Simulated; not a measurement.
Q: These are the eigenvalues of the occupied orbitals of an atom or ion with whole-number occupations (Ry). Method: scalar-relativistic Kohn-Sham, SCAN, spin-polarised, spherical densities, finite nucleus; meta-GGA in the generalised Kohn-Sham scheme; Fermi nuclear charge, rms radius of each element as measured or else 0.836 A^(1/3) + 0.57 fm; computed with a radial shooting solver on a logarithmic mesh with Libxc functionals.

orbital  eigenvalue
1s up     -8911.958
1s down   -8909.036
2s up     -2223.011
2s down   -2217.875
2p up     -1988.301

Which element is it, and in what charge state? The configuration may be excited. Open shells, if any, are filled with parallel spins first.

A: Z = 90, thorium, charge +85: Th85+ in [He] 2s2 2p1. The list shows which subshells hold electrons but not how many an open one holds; the 1s level, -4456 hartree, gives Z - s = 94.4 by -(Z - s)^2/2, which with screening and relativity narrows Z to a few neighbours, and the depths of the outer levels then fix element, charge and occupations together.

Timing: the calculation behind this needed 0.1 s of wall time on one thread (processor not recorded).
